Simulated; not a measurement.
Basis sets compared for AlCl2(vinyl) (C₂H₃AlCl₂). Total charge 0; singlet. Geometry PBE0-D4/def2-SVP. The program on 4 threads of Arm Neoverse V2 on a shared host; times are rough, and most runs start from earlier orbitals.

```
atom   x (Å)   y (Å)   z (Å)
 Al1  -1.147   0.071   0.819
 Cl2  -1.706   0.174   2.834
 Cl3  -2.672   0.064  -0.622
  C4   0.689  -0.014   0.255
  C5   1.015  -0.075  -1.046
  H6   1.509  -0.013   0.986
  H7   0.256  -0.082  -1.838
  H8   2.056  -0.125  -1.388
```

Binding counts from free atoms (Al doublet, Cl doublet, C triplet, H doublet) in the same basis, without a counterpoise term.

```csv
level,functions,energy (Eh),HOMO (eV),LUMO (eV),binding per atom (eV),wall time
HF/STO-3G,40,-1224.8903,-9.30,5.93,3.92,0.1 s
HF/def2-TZVP,191,-1238.6008,-10.79,1.53,3.02,1.4 s
PBE-D4/def2-SVP,97,-1239.9293,-7.28,-2.38,4.07,0.8 s
PBE-D4/def2-TZVP,191,-1240.4220,-7.39,-2.53,4.04,1.6 s
r2SCAN-D4/def2-TZVP (with forces),191,-1240.9054,-7.61,-2.32,4.00,3.9 s
PBE0-D4/def2-SVP,97,-1240.0429,-8.46,-1.55,4.01,1.1 s
PBE0-D4/def2-TZVP,191,-1240.5287,-8.51,-1.66,3.98,2.4 s
```

Estimate the rows for PBE-D4/def2-TZVPD, r2SCAN-D4/def2-TZVPD, PBE0-D4/def2-TZVPD.


```csv
level,functions,energy (Eh),HOMO (eV),LUMO (eV),binding per atom (eV),wall time
PBE-D4/def2-TZVPD,236,-1240.4238,-7.43,-2.58,4.04,2.5 s
r2SCAN-D4/def2-TZVPD,236,-1240.9064,-7.63,-2.36,4.00,4.9 s
PBE0-D4/def2-TZVPD,236,-1240.5299,-8.53,-1.71,3.98,3.5 s
```
